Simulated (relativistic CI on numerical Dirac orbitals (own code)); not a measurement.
Cm27+: sensitivity of the levels to the model

Base calculation: Dirac-Coulomb-Breit CI, separate exchange-only KLI orbitals for each configuration, model QED (radiative potential, 1s self-energy scaled to tabulated hydrogen-like ionisation energies), unscaled Slater integrals.

CI space (outside the closed core [Kr] 4d10 4f14): 5s2.5p6.5d, 5s2.5p6.5f, 5s2.5p5.5d2, 5s2.5p6.6s, 5s2.5p6.5g, 5s.5p6.5d2, 5s2.5p5.5d.5f, 5s2.5p6.6p, 5s2.5p5.5d.5g, 5s.5p6.5d.5f, 5s2.5p6.6d, 5s2.5p5.5d.6s, 5p6.5d3, 5p5.5d4, 5p5.5d3.5f. Double excitations out of closed p, d and f shells are left out; levels of such configurations are missing from the list, as are those of other unlisted configurations, and high levels can miss mixing partners. These lack a partner that the ground configuration has and come out too high: 5s2.5p5.5d.5g, 5s2.5p5.5d.6s.

The lowest level and the first level of each name with at least 55 % of one term (blank where a level has no safe partner in the second run):

```csv
Level,Base (cm⁻¹),Shift (cm⁻¹)
5s2.5p6.5d 2D_3/2,0,0
5s2.5p6.5d 2D_5/2,121343,-121343
5s2.5p5.5d2 4D°_1/2,893469,-82709
5s2.5p5.5d2 4G°_9/2,1014270,-178655
5s2.5p5.5d2 2H°_11/2,1036167,
5s2.5p5.5d2 2G°_9/2,1079798,
5s2.5p5.5d2 2F°_5/2,1118067,
5s2.5p5.5d2 4G°_11/2,1136744,
5s2.5p5.5d2 2P°_1/2,1174035,-293993
5s2.5p6.5f 2F°_5/2,1340200,-105638
5s2.5p6.5f 2F°_7/2,1348017,-113455
5s2.5p6.6s 2S_1/2,1410927,+339888
5s2.5p6.6p 2P°_1/2,1684453,+297014
5s2.5p6.6p 2P°_3/2,1976146,+5321
5s2.5p5.5d.5f 4G_5/2,2113921,-173534
5s2.5p5.5d.5f 4G_7/2,2146397,-206010
```

At this charge energies of transitions that change n are usually good to better than 1 %, and those within a shell (Δn = 0) to a few per cent.

**Question.** One thing was changed in a second run, which moved the levels as shown. Which?
A. configuration mixing switched off
B. Breit term removed
C. non-relativistic limit
D. QED terms removed
E. only the first 3 configurations

**Answer.** C. Non-relativistic limit. Without relativity the fine structure collapses and s electrons lose their extra binding.

LS names give the leading component of a level, which can be under half, so a name can repeat, a term be missing and a line seem to break the LS rules.

Time and hardware: of two timed runs behind this, the shorter needed 1.1 s of wall time and the longer 1.4 s, on one thread of Intel Xeon 6975P-C (Granite Rapids). The hosts were shared, so the times are rough.
